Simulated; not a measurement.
Consider the formal exchange of groups at a C–C bond: `CCC(=N)[SiH3]` + `CC(C)Cl` → `CCC(C)Cl` + `CC(=N)[SiH3]`.

Calculated with an electronic-structure code (gas phase, PBE0-D4/def2-TZVP geometries, no zero-point term in ΔE). CCSD(T)/CBS is the MP2 limit (def2-TZVPP, def2-QZVPP) plus CCSD(T) − MP2 in def2-TZVPP, frozen cores. DFT in def2-TZVPP. B3LYP here is the variant with VWN-RPA as its local correlation; programs differ in this. Each species was taken in one conformer, which may not be the lowest.

```tsv
level	ΔE (kJ/mol)	difference from CCSD(T)/CBS
LDA (SPW92)	-8.6	-3.5
B3LYP-D4	-4.7	0.4
PBE-QIDH	-5.3	-0.2
PBE	-7.0	-1.9
BLYP	-6.1	-1.0
B3LYP	-5.5	-0.4
BHLYP	-4.7	0.4
HF/def2-TZVPP	-2.8	2.3
SCS-MP2/def2-QZVPP	-4.4	0.7
CCSD/CBS(def2)	-4.7	0.4
CCSD(T)/CBS	-5.1	0
```

(1) What do rigid-rotor, harmonic-oscillator terms from PBE0-D4/def2-TZVP frequencies (298.15 K, 1 bar) make of the CCSD(T)/CBS value? (Best estimate.)

Largest T1 diagnostic among the species: 0.012.

## Answers

(1) Computed: ΔZPE = -0.3 kJ/mol, ΔH = -5.3 kJ/mol, ΔS = -1 J/(mol·K), ΔG = -4.9 kJ/mol.

Leaving LDA and LC-ωPBE aside and taking each functional with its dispersion term where it has one, the values, not all of them listed here, spread over 3.0 kJ/mol, from B97M-V to BHLYP-D4.

CCSD(T)/CBS has its own doubt, a few kJ/mol and more with outer-core shells, so smaller differences from it don't rank the levels.

Wall times of runs on species here (11 to 14 atoms): LC-wPBE/def2-TZVPP single point (4 runs), 2.7 to 4.3 s each; B3LYP-D4/def2-TZVPP single point (4 runs), 5.5 to 8.5 s each; PBE0-D4/def2-TZVP relaxation (4 runs), 25 to 57 s each; CCSD(T)/def2-TZVPP single point (4 runs), 4.3 to 7.9 min each. They ran on 2 to 4 threads of Arm Neoverse V1 or Arm Neoverse V2. The hosts were shared with other jobs. The program was a development build.
